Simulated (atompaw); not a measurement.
**Logarithmic derivatives: N (Z = 7), PAW (atompaw)**

* Element: N
* Generator: atompaw 4.2.0.5
* Type: PAW
* Functional: PBE
* Relativity: scalar-relativistic
* Frozen core: [He]
* Valence charge: 5
* Reference configuration: 2s2 2p3
* Partial waves: 2s (bound); 2s channel at -0.55 Ry; 2p (bound); 2p channel at 0.85 Ry; 3d channel at 0.05 Ry
* Local potential: troulliermartins scheme with l = 3 at 1 Ry, radius 1.30 bohr
* Core correction: smooth core density matched at 1.35 bohr
* Augmentation charge: sinc compensation charge, radius 1.10 bohr; PAW radius 1.40 bohr; waves and projectors: bloechl

The phase is arctan(r·u′/u) with u = r·R(r), unwrapped; energies in Ry, scanned from -3 to 5 Ry. A pole is an energy at which the radial function vanishes at the test radius. The pseudo phase is shifted by a multiple of π to meet the all-electron one at the reference energy, and phase errors are pseudo minus all-electron; the curves can meet again beyond the range given. Levels narrower than the energy grid can be missing from the lists of poles.

Task: For each channel, where are the poles, and over which energies does the pseudopotential scatter like the atom?

Result:

```csv
channel,radius (bohr),reference energy (Ry),"poles, all-electron","poles, pseudo",unbroken range about the reference energy with phases within 0.05 rad,phase error 1 Ry above the reference energy (rad)
s,1.40,-1.37,1.93,"0.86, 2.08",below 0.8,-0.000
p,1.40,-0.52,2.05,2.05,below 4.8,-0.000
d,1.40,0.05,none,none,the whole range,+0.000
```

Phases in the p channel:

| E (Ry) | all-electron | pseudo |
| --- | --- | --- |
| -3.00 | 1.038 | 1.037 |
| -2.52 | 0.952 | 0.951 |
| -2.04 | 0.818 | 0.817 |
| -1.56 | 0.591 | 0.590 |
| -1.08 | 0.186 | 0.186 |
| -0.60 | -0.404 | -0.404 |
| -0.12 | -0.900 | -0.900 |
| 0.36 | -1.190 | -1.190 |
| 0.84 | -1.357 | -1.357 |
| 1.32 | -1.464 | -1.464 |
| 1.80 | -1.539 | -1.539 |
| 2.28 | -1.597 | -1.598 |
| 2.76 | -1.645 | -1.647 |
| 3.24 | -1.687 | -1.691 |
| 3.72 | -1.726 | -1.736 |
| 4.20 | -1.765 | -1.784 |
| 4.68 | -1.805 | -1.843 |

Run time: the atompaw run behind this took 1.4 s of wall time on one thread (processor not recorded).
